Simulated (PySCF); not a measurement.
# Lr⁺ (lawrencium, charge +1) across methods

[Rn] 5f14 7s2, closed-shell 1S. Calculation: PySCF 2.14, in cc-pVDZ-X2C; scalar relativity by spin-free X2C-1e. The B2PLYP total includes its PT2 part (frozen core); its orbital energies are those of the SCF part.

```
method   E (hartree)  mean ε 6p (eV)  mean ε 5f (eV)  mean ε 7s (eV)  Σ⟨r²⟩ (bohr²)   ⟨S²⟩
PBEsol     -37524.77         -38.321         -19.495         -11.444          70.02  0.000
   LDA     -37512.85         -38.566         -19.671         -11.690          69.83  0.000
r2SCAN     -37532.75         -39.192         -19.837         -11.454          70.44  0.000
   UHF  -37521.99631         -45.795         -28.987         -13.183          71.84  0.000
   PBE     -37534.77         -38.226         -19.464         -11.395          70.20  0.000
 M06-L     -37531.14         -38.056         -19.672         -11.350          70.15  0.000
B2PLYP     -37530.57         -42.372         -24.547         -12.529          70.83  0.000
```

(1) Estimate the same row for PBE0.

Spin-orbit coupling, which splits the p, d and f shells strongly at this Z, is absent.

Results:

(1) E (hartree) = -37533.23; mean ε 6p (eV) = -40.404; mean ε 5f (eV) = -22.105; mean ε 7s (eV) = -12.036; Σ⟨r²⟩ (bohr²) = 70.32; ⟨S²⟩ = 0.000.
